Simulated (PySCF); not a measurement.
## Correlation energy of Lr⁸⁹⁺ (lawrencium, charge +89)

[Ne] 3s2 3p2, high-spin 3P determinant. Computed with PySCF 2.14 in an uncontracted even-tempered set (16 s from 36 bohr⁻², ratio 2.5; 13 p from 46 bohr⁻², ratio 2.5; 4 d from 170 bohr⁻², ratio 2.7; 4 f from 260 bohr⁻², ratio 2.7), with scalar relativity by spin-free X2C-1e. Frozen: 1s2; 12 electrons correlated; the 18 highest virtual orbitals of each spin left out.

```
  level  correlation energy (mhartree)
   CCSD                        -592.62
    (T)                          -0.16
CCSD(T)                        -592.78
```

Diagnostics: T1 = 8.3e-05, D1 = 0.0003, largest double amplitude 0.013.

Spin-orbit coupling is strong in this species (close to jj coupling), so the high-spin LS determinant is a model state, not a physical level.

Cost of the coupled-cluster step: roughly 50 core-seconds, for 12 correlated electrons.

Iterations:

```
CC2 = 0
CCSD nocc = (np.int64(7), np.int64(5)), nmo = (84, 84)
frozen orbitals [[0, 85, 86, 87, 88, 89, 90, 91, 92, 93, 94, 95, 96, 97, 98, 99, 100, 101, 102], [0, 85, 86, 87, 88, 89, 90, 91, 92, 93, 94, 95, 96, 97, 98, 99, 100, 101, 102]]
max_cycle = 100
direct = 0
conv_tol = 1e-08
conv_tol_normt = 1e-06
diis_space = 8
diis_start_cycle = 0
Init t2, MP2 energy = -0.587249505261671
Init E_corr(UCCSD) = -0.587249505261672
cycle = 1  E_corr(UCCSD) = -0.592130838807242  dE = -0.00488133355  norm(t1,t2) = 0.00168667
cycle = 2  E_corr(UCCSD) = -0.592579005121113  dE = -0.000448166314  norm(t1,t2) = 0.000154712
cycle = 3  E_corr(UCCSD) = -0.59262071131861  dE = -4.17061975e-05  norm(t1,t2) = 1.51207e-05
cycle = 4  E_corr(UCCSD) = -0.592620578743881  dE = 1.32574729e-07  norm(t1,t2) = 2.73382e-07
cycle = 5  E_corr(UCCSD) = -0.592620578771188  dE = -2.73071565e-11  norm(t1,t2) = 2.96353e-09
UCCSD converged
E(UCCSD) = -25929.22269631732  E_corr = -0.5926205787711882
UCCSD(T) correction = -0.000160375923314741
```

At this charge the one-electron X2C treatment keeps the bare 1/r₁₂, with no two-electron picture change or Breit term. The effect here is smaller than on the frozen 1s shell; and a scalar Hamiltonian misses the large spin-orbit splitting of the p shells, which matters for ns² → np² pairs.

Spin-orbit coupling is strong in this species, so the high-spin LS determinant is a model state.
